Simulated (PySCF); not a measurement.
Excitation energy of No by level of theory

No [Rn] 5f14 7s2 (1S) → No [Rn] 5f14 6d2 (3F), as a difference of total energies. Computed with PySCF 2.14 in cc-pVDZ-X2C (9s8p6d4f1g, 100 functions), with scalar relativity by spin-free X2C-1e. The calculations carry no spin-orbit coupling.

```csv
method,excitation energy (cm⁻¹)
UHF,55136
M06,61671
PW91,56336
revPBE,55283
```

The upper state lies above the first ionisation limit, where it may autoionise and the basis confines it.
